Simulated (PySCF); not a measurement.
Compound: dimethyl oxalate, C4H6O4.
SMILES with atom numbers: `[CH3:1][O:2][C:3](=[O:4])[C:5](=[O:6])[O:7][CH3:8]` (hydrogens: H9, H10, H11 on C1; H12, H13, H14 on C8)

Theory: PySCF 2.14.0, density-fitted response routines, TDDFT CAM-B3LYP/def2-SVPD, vertical, gas phase, core orbitals frozen in the response. Isolated species at its PBE0-D3(BJ)/def2-SVP geometry (one conformer only). Torsions of this conformer, `[CH3:1][O:2][C:3](=[O:4])[C:5](=[O:6])[O:7][CH3:8]`: C1–O2–C3–O4 0°, O2–C3–C5–O6 1°, C3–C5–O7–C8 180°.

Broadening: Gaussians 0.25 eV wide at half height, area fixed by f = 4.319×10⁻⁹ ∫ε dν̃. The width is an assumption, not a result. The curve ends short of the highest state used, and states not computed would add to its high-energy end.

| E (eV) | ε (L mol⁻¹ cm⁻¹) |
| --- | --- |
| 4.06 | 0 |
| 4.15 | 1 |
| 4.25 | 5 |
| 4.34 | 16 |
| 4.43 | 23 |
| 4.53 | 15 |
| 4.62 | 5 |
| 4.72 | 1 |
| 4.81 | 0 |
| 4.91 | 0 |
| 5.00 | 0 |
| 5.10 | 0 |
| 5.19 | 0 |
| 5.29 | 0 |
| 5.38 | 0 |
| 5.47 | 0 |
| 5.57 | 0 |
| 5.66 | 0 |
| 5.76 | 0 |
| 5.85 | 1 |
| 5.95 | 1 |
| 6.04 | 1 |
| 6.14 | 0 |
| 6.23 | 0 |
| 6.33 | 0 |
| 6.42 | 0 |
| 6.52 | 0 |
| 6.61 | 1 |
| 6.70 | 11 |
| 6.80 | 252 |
| 6.89 | 2087 |
| 6.99 | 9472 |
| 7.08 | 17322 |
| 7.18 | 14584 |
| 7.27 | 5854 |
| 7.37 | 934 |
| 7.46 | 118 |
| 7.56 | 33 |
| 7.65 | 12 |
| 7.74 | 3 |
| 7.84 | 2 |
| 7.93 | 2 |
| 8.03 | 1 |
| 8.12 | 9 |

**Question.** Where are the band maxima, and which computed states make them?

**Answer.** 280 nm (4.43 eV), ε about 23, made up of S1 (100%); 174 nm (7.11 eV), ε about 18000, made up of S4 (100%) (ε in L mol⁻¹ cm⁻¹; maxima over ε = 5, shares over 10%). At its high-energy end, 8.12 eV, the curve is still rising (ε about 8.6, from S8). The states used: S1 4.43 eV (f 0.0002); S2 5.92 eV (f 0.0000); S3 6.83 eV (f 0.0000); S4 7.11 eV (f 0.167); S5 7.49 eV (f 0.0004); S6 7.83 eV (f 0.0000); S7 7.91 eV (f 0.0000); S8 8.51 eV (f 0.072); S9 8.69 eV (f 0.040); S10 8.72 eV (f 0.0016).

**Question.** What would ε be at 7.11 eV, the highest of these maxima, with half the width (0.125 eV)?

**Answer.** About 36100 L mol⁻¹ cm⁻¹ against 18100, a factor of about 2.00; a lone state at its own centre would give exactly 2.

**Question.** Coming from long wavelengths, where does ε first pass 100 L mol⁻¹ cm⁻¹?

**Answer.** At about 183 nm (6.77 eV), 2.34 eV above S1.

**Question.** On this curve, what absorbance would a 10⁻⁴ mol/L sample give at 280 nm over a 1 cm path?

**Answer.** 280 nm is 4.428 eV, where ε is about 23 L mol⁻¹ cm⁻¹, so A = ε c l ≈ 0.0023 (Beer–Lambert, with the gas-phase spectrum and the assumed width).

The vertical ionisation energy (ΔSCF) is 10.48 eV, 1.76 eV above S10.

Run time: the TDDFT CAM-B3LYP/def2-SVPD run behind this (14 atoms in its input) took 2.9 min on one thread of Intel Xeon Platinum 8488C, with a peak memory of 1 GiB. The host was shared with other jobs, which can slow a run.
